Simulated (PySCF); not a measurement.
Someone meant to run PySCF with BLYP/def2-SV(P) on CHO, doublet, geometry from GFN2-xTB.

Here is a job for PySCF.
```python
from pyscf import gto, scf, dft

mol = gto.Mole()
mol.atom = '''
C 
O  1 1.180057
H  1 1.098253 2 127.292134
'''
mol.basis = 'def2-sv(p)'
mol.charge = 0
mol.spin = 1
mol.verbose = 4
mol.build()

mf = dft.RKS(mol)
mf.xc = 'blyp'
mf.kernel()
```

The log (banner, timings and long lists left out):

```
PySCF version 2.14.0

[INPUT] verbose = 4
[INPUT] num. atoms = 3
[INPUT] num. electrons = 15
[INPUT] charge = 0
[INPUT] spin (= nelec alpha-beta = 2S) = 1
[INPUT] symmetry False subgroup None
[INPUT] Mole.unit = angstrom
[INPUT] Symbol           X                Y                Z      unit          X                Y                Z       unit  Magmom
[INPUT]  1 C      0.000000000000   0.000000000000   0.000000000000 AA    0.000000000000   0.000000000000   0.000000000000 Bohr   0.0
[INPUT]  2 O      1.180057000000   0.000000000000   0.000000000000 AA    2.229984541376   0.000000000000   0.000000000000 Bohr   0.0
[INPUT]  3 H     -0.665408633564   0.000000000000   0.873722497357 AA   -1.257440078358   0.000000000000   1.651096228875 Bohr   0.0

nuclear repulsion = 26.489154252657
number of shells = 14
number of NR pGTOs = 52
number of NR cGTOs = 30
basis = def2-sv(p)
ecp = {}

******** <class 'pyscf.dft.roks.ROKS'> ********
method = ROKS
initial guess = minao
damping factor = 0
level_shift factor = 0
DIIS = <class 'pyscf.scf.diis.CDIIS'>
diis_start_cycle = 1
diis_space = 8
diis_damp = 0
SCF conv_tol = 1e-09
SCF conv_tol_grad = None
SCF max_cycles = 50
direct_scf = True
direct_scf_tol = 1e-13
num. doubly occ = 7  num. singly occ = 1
XC library pyscf.dft.libxc version 7.1.2
    S. Lehtola, C. Steigemann, M. J. T. Oliveira, and M. A. L. Marques,  SoftwareX 7, 1–5 (2018)
XC functionals = blyp
    A. D. Becke,  Phys. Rev. A 38, 3098 (1988)
    C. Lee, W. Yang, and R. G. Parr,  Phys. Rev. B 37, 785 (1988)
    B. Miehlich, A. Savin, H. Stoll, and H. Preuss,  Chem. Phys. Lett. 157, 200 (1989)
radial grids:
    Treutler-Ahlrichs [JCP 102, 346 (1995); DOI:10.1063/1.469408] (M4) radial grids

becke partition: Becke, JCP 88, 2547 (1988); DOI:10.1063/1.454033
pruning grids: <function nwchem_prune>
grids dens level: 3
symmetrized grids: False
atomic radii adjust function: <function treutler_atomic_radii_adjust>
small_rho_cutoff = 0
Set gradient conv threshold to 3.16228e-05
tot grids = 38008
init E= -113.90049490736
  HOMO = -0.171591820584034  LUMO = -0.104956473693805  gap/eV = 1.81324
cycle= 1 E= -113.643188672422  delta_E= 0.257  |g|= 0.689  |ddm|= 1.45
  HOMO = -0.0599866900590116  LUMO = 0.019235653157879  gap/eV = 2.15575
cycle= 2 E= -112.495473416956  delta_E= 1.15  |g|= 2.21  |ddm|= 2.13
  HOMO = -0.116411559994235  LUMO = -0.0558709918964571  gap/eV = 1.64739
cycle= 3 E= -113.735225609875  delta_E= -1.24  |g|= 0.158  |ddm|= 1.87
  HOMO = -0.144309213130373  LUMO = -0.0830588264297329  gap/eV = 1.66671
cycle= 4 E= -113.742065531726  delta_E= -0.00684  |g|= 0.0534  |ddm|= 0.168
  HOMO = -0.13189057525272  LUMO = -0.0719448164508285  gap/eV = 1.63121
cycle= 5 E= -113.742936155471  delta_E= -0.000871  |g|= 0.0104  |ddm|= 0.0862
  HOMO = -0.131405938491663  LUMO = -0.0722841238134819  gap/eV = 1.60879
cycle= 6 E= -113.742968623689  delta_E= -3.25e-05  |g|= 0.00155  |ddm|= 0.0111
  HOMO = -0.131391899725403  LUMO = -0.0723211382754529  gap/eV = 1.60740
cycle= 7 E= -113.742969186134  delta_E= -5.62e-07  |g|= 7.6e-05  |ddm|= 0.000838
  HOMO = -0.131384729322849  LUMO = -0.0723065127509828  gap/eV = 1.60760
cycle= 8 E= -113.742969187213  delta_E= -1.08e-09  |g|= 5.9e-05  |ddm|= 0.000138
  HOMO = -0.131384496802816  LUMO = -0.0723079541399141  gap/eV = 1.60755
cycle= 9 E= -113.742969187979  delta_E= -7.66e-10  |g|= 1.37e-05  |ddm|= 2.62e-05
  HOMO = -0.13138489734206  LUMO = -0.0723087889748175  gap/eV = 1.60754
Extra cycle  E= -113.742969187512  delta_E= 4.67e-10  |g|= 4.82e-05  |ddm|= 3.2e-05
converged SCF energy = -113.742969187512
```

What went wrong, and how is it mended?

A restricted method was typed for an open shell. The run ends without an error, but with the result of another method (restricted open-shell): -113.74297 Eh against -113.74374 Eh for the correct input (0.485 kcal/mol). Mend: use the unrestricted one.
```diff
-mf = dft.RKS(mol)
+mf = dft.UKS(mol)
 mf.xc = 'blyp'
```
